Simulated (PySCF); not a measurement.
Spectra and structures to be paired. Method: PySCF 2.14.0, density-fitted response routines, TDDFT PBE0/def2-SVPD, vertical, gas phase, core orbitals frozen in the response. Geometries: GFN2-xTB; one conformer of each isolated species. Triplets are in the Tamm–Dancoff approximation.

A. `COC1=CC2=C(C=C1)C2`
B. `C#CC(=C=C)CC(C)=O`
C. `C#CCC(F)(F)CCl`
D. `C1(C[C@H]([C@H](F)C=1)Cl)F`
E. `CN[SiH3]`

Lowest singlet levels (six at most, fewer where fewer were computed) with oscillator strengths:

1. 5.65 eV (f 0.004); 6.70 eV (f 0.026); 6.79 eV (f 0.001); 7.23 eV (f 0.001); 7.36 eV (f 0.021); 7.52 eV (f 0.028); T1 5.38 eV
2. 6.67 eV (f 0.000); 7.00 eV (f 0.003); 7.09 eV (f 0.001); 7.36 eV (f 0.006); 7.42 eV (f 0.001); 7.60 eV (f 0.002); T1 5.43 eV
3. 4.28 eV (f 0.013); 5.04 eV (f 0.004); 5.39 eV (f 0.143); 5.43 eV (f 0.023); 5.59 eV (f 0.019); 5.85 eV (f 0.000); T1 3.46 eV
4. 4.91 eV (f 0.085); 5.70 eV (f 0.060); 5.86 eV (f 0.004); 6.00 eV (f 0.011); 6.29 eV (f 0.001); 6.42 eV (f 0.000); T1 3.91 eV
5. 6.79 eV (f 0.046); 7.12 eV (f 0.005); 7.21 eV (f 0.035); 7.29 eV (f 0.118); 7.51 eV (f 0.011); 7.59 eV (f 0.009); T1 4.49 eV

Question: Which spectrum belongs to which structure?

Answer: 1 = E, 2 = C, 3 = B, 4 = A, 5 = D.
- A: S1 at 4.91 eV, HOMO→LUMO (88%), HOMO-1→LUMO+1 (10%); Löwdin shares by element: HOMO carbon 49% or more, oxygen 18% (atoms not listed hold the other 33%); LUMO carbon 65% or more (atoms not listed hold the other 35%); HOMO -6.24 and LUMO -0.35 eV; point group Cs, 1 of its 6 listed states under f = 0.0005.
- B: S1 at 4.28 eV, HOMO→LUMO (40%), HOMO-1→LUMO (22%), HOMO→LUMO+1 (18%); Löwdin shares by element: HOMO carbon 41% or more, oxygen 22% (atoms not listed hold the other 37%); LUMO carbon 46% or more, oxygen 11% (atoms not listed hold the other 44%); HOMO -6.95 and LUMO -1.14 eV.
- C: S1 at 6.67 eV, HOMO→LUMO+1 (59%), HOMO→LUMO (16%), HOMO-1→LUMO+3 (9%); Löwdin shares by element: HOMO carbon 87% or more; LUMO chlorine 48%, carbon 28% or more, fluorine 6% or more (atoms not listed hold the other 18%); HOMO -8.32 and LUMO 0.12 eV.
- D: S1 at 6.79 eV, HOMO→LUMO (52%), HOMO→LUMO+1 (39%); Löwdin shares by element: HOMO carbon 69% or more, fluorine 11% or more (atoms not listed hold the other 20%); LUMO carbon 58% or more, fluorine 8% or more (atoms not listed hold the other 34%); HOMO -8.00 and LUMO -0.37 eV.
- E: S1 at 5.65 eV, HOMO→LUMO (99%); Löwdin shares by element: HOMO nitrogen 57%, carbon 11%, silicon 10%, hydrogen 6% or more (atoms not listed hold the other 15%); LUMO silicon 32%, carbon 15%, hydrogen 10% or more, nitrogen 9% (atoms not listed hold the other 34%); HOMO -6.73 and LUMO 0.33 eV.
C and D have S1 within 0.13 eV of each other; their strongest listed levels stand at 7.36 eV (f 0.006) and 7.29 eV (f 0.118).

Run times: 5 timed runs behind this (TDDFT PBE0/def2-SVPD; inputs of 10 to 17 atoms) needed 6.3 s to 1.7 min of wall time each (median 37 s), on one thread of AMD EPYC 9R45 or Arm Neoverse V2 (where recorded). Some hosts were shared with other jobs.
